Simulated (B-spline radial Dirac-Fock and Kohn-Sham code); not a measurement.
Method: ΔSCF Dirac-Fock with Breit, self-energy and vacuum polarisation, finite nucleus, configuration average. Computed with a radial finite-basis atomic code. Free neutral atoms.

Task: Order these X-ray lines by photon energy, lowest first.
A. Pa Lγ6
B. Xe Kβ3
C. Np Lβ2
D. Ru Kβ2'
E. Es Lγ4
F. Np Lα2

Result: F (13757.4 eV), C (16834.5 eV), A (20212.5 eV), D (22071.9 eV), E (26523.7 eV), B (33558.0 eV).
